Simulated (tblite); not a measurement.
Species: C₄H₁₁NSi.
Geometry (GFN2-xTB, Å), atoms numbered from 1 in this order:
```
atom  x, y, z in Å
C1    -0.7789    1.1742    0.8040
C2    -0.7900    0.1131   -0.2963
C3    -1.9994   -0.8039   -0.1348
Si4    0.8350   -0.8914   -0.3240
C5     2.2556    0.3266   -0.6884
N6     3.2305    0.6475    0.0403
H7    -1.6941    1.7649    0.7751
H8    -0.7102    0.7088    1.7857
H9     0.0664    1.8502    0.6864
H10   -0.8943    0.6325   -1.2564
H11   -2.0429   -1.5328   -0.9410
H12   -2.9243   -0.2277   -0.1439
H13   -1.9481   -1.3442    0.8081
H14    1.0783   -1.5297    0.9764
H15    0.8106   -1.8922   -1.3953
H16    2.2401    0.8353   -1.6535
H17    3.2586    0.1809    0.9477
```

Calculated harmonic vibrations of the isolated species, GFN2-xTB (tblite), most abundant isotopes, no scaling. Against measured fundamentals such values can be off by several per cent, at times by over 20. Modes of hydrogen on silicon can be 10 to 20 % off. One conformer, not necessarily the lowest.

Harmonic wavenumbers (cm⁻¹): 34.1, 46.7, 115.7, 221.2, 233.0, 256.3, 281.3, 326.0, 382.2, 483.7, 555.6, 619.6, 662.7, 687.2, 731.1, 768.3, 946.1, 947.9, 994.6, 1040.1, 1102.6, 1132.7, 1169.6, 1178.9, 1276.6, 1305.1, 1366.2, 1414.7, 1427.1, 1501.5, 1508.9, 1512.4, 1515.9, 1704.9, 2219.5, 2240.9, 2911.4, 2939.6, 3002.7, 3006.6, 3017.8, 3025.2, 3027.4, 3033.6, 3286.8.

A = 5200, B = 1548, C = 1306 MHz; mass 101.066 u (most abundant isotopes); point group C1, symmetry number 1.

Q: Zero-point energy?

A: ½Σν̃ = 30581 cm⁻¹ = 365.83 kJ/mol.

Q: Give the ideal-gas entropy at 298.15 K and 1 bar in the rigid-rotor, harmonic-oscillator model (classical rotation).

A: Translation 166.42, rotation 116.38, vibration 111.44: S = 394.2 J/(mol K).

Q: And Cp and H(298.15 K) − H(0)?

A: Cp = 143.11 J/(mol K), of which vibrations give 109.85 (their classical limit is 45 R = 374.2); H(298.15 K) − H(0) = 26.74 kJ/mol without the zero-point energy, 16.83 from vibrations.

Q: What must be added to the electronic energy to get the Gibbs energy at 298.15 K and 1 bar?

A: ZPE + [H(298.15 K) − H(0)] − T·S = 365.83 + 26.74 − 117.54 = 275.03 kJ/mol.

Q: How do the functions run with temperature in this model?

A: 
| T (K) | S (J/(mol K)) | Cp (J/(mol K)) | H − H(0) (kJ/mol) | G − H(0) (kJ/mol) | ln q(vib) |
| --- | --- | --- | --- | --- | --- |
| 150 | 315.8 | 91.1 | 9.39 | -37.98 | 3.19 |
| 250 | 370.6 | 126.3 | 20.26 | -72.38 | 5.51 |
| 400 | 441.1 | 177.2 | 43.08 | -133.37 | 8.91 |
| 600 | 523.9 | 231.8 | 84.27 | -230.06 | 13.31 |
| 900 | 629.3 | 287.4 | 162.79 | -403.54 | 19.49 |

q(vib) and H(0) count from the zero-point level.

Q: Which modes carry the vibrational entropy at 298.15 K?

A: 34.1 cm⁻¹: 23.33; 46.7 cm⁻¹: 20.72; 115.7 cm⁻¹: 13.27; 221.2 cm⁻¹: 8.16; 233.0 cm⁻¹: 7.76; 256.3 cm⁻¹: 7.06 J/(mol K); the other 39 give 31.14 together.

Q: Blend soft modes into free rotors: weight 1/[1 + (100 cm⁻¹/ν̃)⁴] for the oscillator and the rest for a rotor with moment μB/(μ + B), μ = h/(8π²ν), B = 10⁻⁴⁴ kg m². What vibrational entropy results?

A: 98.69 J/(mol K) in place of 111.44, which changes −T·S at 298.15 K by +3.80 kJ/mol.

Hindered rotation and anharmonicity are outside this model. Other conformers, if any are populated, would add a mixing term that is left out. The structure is chiral; the term R ln 2 for an equal mix with its mirror image is left out.

Time: 0.87 s wall. Hardware: one thread of an Arm Neoverse N1, shared host with 64 logical CPUs at a one-minute load of 61. This covers the Hessian and the dipole derivatives.
